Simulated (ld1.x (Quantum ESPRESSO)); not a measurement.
**Building the RRKJ potential for dysprosium (Dy) (PBE, scalar-relativistic).**

* Element: dysprosium (Dy)
* Generator: ld1.x (Quantum ESPRESSO) 7.5
* Type: norm-conserving RRKJ (Kleinman–Bylander form)
* Functional: PBE
* Relativity: scalar-relativistic
* Frozen core: [Xe] 4f9
* Valence charge: 3
* Reference configuration: 5d1 6s2 6p0
* Partial waves: 6s (bound): rc 2.40 bohr; 6p (bound, empty): rc 4.20 bohr; 5d (bound): rc 1.90 bohr
* Local potential: all-electron potential smoothed inside 1.45 bohr (lloc = -2)
* Core correction: a·sin(br)/r model core inside 1.00 bohr
* rho0: 0.001

All-electron outer shells of the reference configuration (PBE, scalar-relativistic, ld1.x):

```csv
shell,level (eV),outermost node (bohr),outermost maximum (bohr)
5p,-28.51,0.67,1.30
4f,-9.19,–,0.53
6s,-4.26,1.54,3.31
5d,-2.31,0.76,1.91
6p,-1.33,1.86,4.47
```

**Question.** Does this generation succeed?

**Answer.** No. ld1.x (Quantum ESPRESSO) 7.5 stopped with "compute_chi: n is too large": the Bessel-function wave could not be built (negative determinant in compute_phi), and the routine for χ then failed on it.

Run time: the calculation behind this lasted 0.77 s of wall time on one thread (processor not recorded).
